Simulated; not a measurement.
Species: Bk+. Configuration: [Xe] 4f14 5d10 5f9 6s1 6p6 7s1 7p1 (not the ground configuration). Calculated with a radial shooting solver on a logarithmic mesh with Libxc functionals: Dirac Kohn-Sham, exchange-only PBE, spin-unpolarised, spherical densities, finite nucleus; open shells fill j = l - 1/2 first; Fermi nuclear charge, rms radius 5.82 fm (estimated from 0.836 A^(1/3) + 0.57 fm).

Radial electron density D(r) = 4 pi r^2 rho(r):

r (bohr)   D(r) (e/bohr)
0.0006062          16.12
0.0007114          19.90
0.0008415          24.72
0.0009876          30.22
0.001159           36.75
0.00136            44.40
0.001609           53.73
0.001888           63.88
0.002216           75.22
0.0026             87.57
0.003051           100.6
0.003609           114.6
0.004235           127.4
0.00497            138.8
0.005833           147.8
0.0069             153.8
0.008097           155.4
0.009502           153.0
0.01115            147.5
0.01309            140.9
0.01548            135.8
0.01816            136.0
0.02132            143.1
0.02502            156.9
0.02959            174.3
0.03473            187.1
0.04075            189.7
0.04782            180.5
0.05612            165.2
0.06639            154.8
0.0779             159.5
0.09142            175.5
0.1073             186.9
0.1269             176.8
0.1489             148.5
0.1748             123.6
0.2051             120.8
0.2407             133.6
0.2847             136.2
0.3341             113.7
0.3921             79.62
0.4601             55.55
0.5443             47.55
0.6387             45.81
0.7496             40.24
0.8796             31.07
1.032              22.60
1.221              16.38
1.433              12.01
1.682              8.207
1.973              5.017
2.334              2.736
2.739              1.568
3.215              1.017
3.772             0.7136
4.427             0.4742
5.237             0.2638
6.146             0.1246
7.212            0.04707
8.463            0.01348
10.01           0.002528
11.75          0.0003453

D(r) has 4 maxima, at r = 0.00797, 0.0388, 0.109, 0.267 bohr, and minima at 0.0168, 0.0685, 0.192 bohr, inside which lie 2.11, 10.83, 30.25 electrons.

Run time: the calculation behind this took 0.25 s on one thread (processor not recorded).
